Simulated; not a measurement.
Reactions of CH₆AlFSi (`[CH3][AlH][SiH2]F`).

Program: an electronic-structure code. Geometries: PBE0-D4/def2-TZVP. ΔE: electronic, gas phase. CBS: MP2 limit from def2 TZ/QZ plus the TZ coupled-cluster correction, frozen cores. This one scheme is used for every species. Functionals use def2-TZVPP. Elements past krypton have def2 core potentials. For In, Sn outer-core shells are correlated without core-valence functions, which leaves a few kJ/mol of doubt a bond. One conformer a species, not always the lowest.

```json
{"reaction": "`[CH3][AlH][SiH2]F` + `NC[SiH3]` → `F[SiH2]NC[SiH3]` + `[CH3][AlH2]`", "PBE-D4 (eV)": "-0.61", "CCSD/CBS(def2) (eV)": "-0.79", "MP2/CBS(def2) (eV)": "-0.89", "ωB97X-V (eV)": "-0.78", "CCSD(T)/CBS(def2) (eV)": "-0.79"}
{"reaction": "`[CH3][AlH][SiH2]F` + `C#CNC` → `C#CN(C)[SiH2]F` + `[CH3][AlH2]`", "PBE-D4 (eV)": "-0.60", "CCSD/CBS(def2) (eV)": "-0.83", "MP2/CBS(def2) (eV)": "-0.95", "ωB97X-V (eV)": "-0.78", "CCSD(T)/CBS(def2) (eV)": "-0.83"}
{"reaction": "`[CH3][AlH][SiH2]F` + `[InH3]` → `F[SiH2][InH2]` + `[CH3][AlH2]`", "PBE-D4 (eV)": "-0.20", "CCSD/CBS(def2) (eV)": "-0.27", "MP2/CBS(def2) (eV)": "-0.33", "ωB97X-V (eV)": "-0.22", "CCSD(T)/CBS(def2) (eV)": "-0.26"}
{"reaction": "`[CH3][AlH][SiH2]F` + `[SiH3][SnH3]` → `[CH3][AlH][SiH2][SnH3]` + `F[SiH3]`", "PBE-D4 (eV)": "-0.20", "CCSD/CBS(def2) (eV)": "-0.24", "MP2/CBS(def2) (eV)": "-0.29", "ωB97X-V (eV)": "-0.20", "CCSD(T)/CBS(def2) (eV)": "-0.26"}
```

Largest T1 diagnostic: 0.014, for `[InH3]`.

Wall times of runs on species here (4 to 13 atoms): PBE-D4/def2-TZVPP single point (11 runs), 0.65 to 3.6 s each on 2 to 4 threads; PBE0-D4/def2-TZVP vibrational analysis (8 runs), 7.5 s to 2.4 min each on 2 threads. They ran on various Arm Neoverse and Intel Xeon processors (where recorded). Some hosts were shared, so the times are rough. The program was a development build.
